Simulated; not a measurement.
The numbers below are computed, except where a source is named.
All-electron atom: the copper ion Cu4+ in [Ar] 3d6 4p1 (not the ground configuration).

Level of theory: scalar-relativistic Kohn-Sham, PBEsol, spin-polarised, spherical densities, finite nucleus; open shells are filled with parallel spins first; Fermi nuclear charge, rms radius 3.8823 fm (a radial shooting solver on a logarithmic mesh with Libxc functionals).

Energy parts (eV):
| part | energy |
|---|---|
| total | -44835.742 |
| kinetic | 45505.837 |
| electron-nucleus | -105993.840 |
| Hartree | 17384.829 |
| exchange-correlation | -1732.568 |

Orbitals (lengths in bohr, moments of r in powers of bohr; <r^-3> diverges for s and p1/2; r(90%) holds 90 % of the orbital's charge):
| orbital | occ. | eigenvalue (eV) | r(90%) | <r^-3> | <r^4> | <r> |
|---|---|---|---|---|---|---|
| 1s up | 1 | -8925.926 | 0.0932 | - | 0.00003448 | 0.05217 |
| 1s down | 1 | -8925.833 | 0.0932 | - | 0.00003447 | 0.05217 |
| 2s up | 1 | -1148.593 | 0.365 | - | 0.007448 | 0.2356 |
| 2s down | 1 | -1145.440 | 0.364 | - | 0.007391 | 0.2351 |
| 2p up | 3 | -1002.990 | 0.338 | 703.4 | 0.005560 | 0.2068 |
| 2p down | 3 | -1000.567 | 0.337 | 705.9 | 0.005504 | 0.2063 |
| 3s up | 1 | -196.9405 | 1.03 | - | 0.4807 | 0.6920 |
| 3s down | 1 | -191.1839 | 1.03 | - | 0.4893 | 0.6947 |
| 3p up | 3 | -153.6705 | 1.09 | 98.22 | 0.6013 | 0.7144 |
| 3p down | 3 | -147.9656 | 1.10 | 96.51 | 0.6172 | 0.7184 |
| 3d up | 5 | -83.6923 | 1.26 | 10.65 | 1.098 | 0.7658 |
| 3d down | 1 | -77.9108 | 1.28 | 10.41 | 1.190 | 0.7782 |
| 4p up | 1 | -42.7819 | 2.96 | 13.63 | 32.76 | 2.040 |
| 4p down | 0 | -39.5961 | 3.00 | 13.18 | 34.63 | 2.065 |

The highest occupied level is 4p up at -42.782 eV. The electron density at the nucleus is 2.237e+04 e/bohr^3 (large components only).

The calculation behind this took 0.18 s of wall time on one thread (processor not recorded).
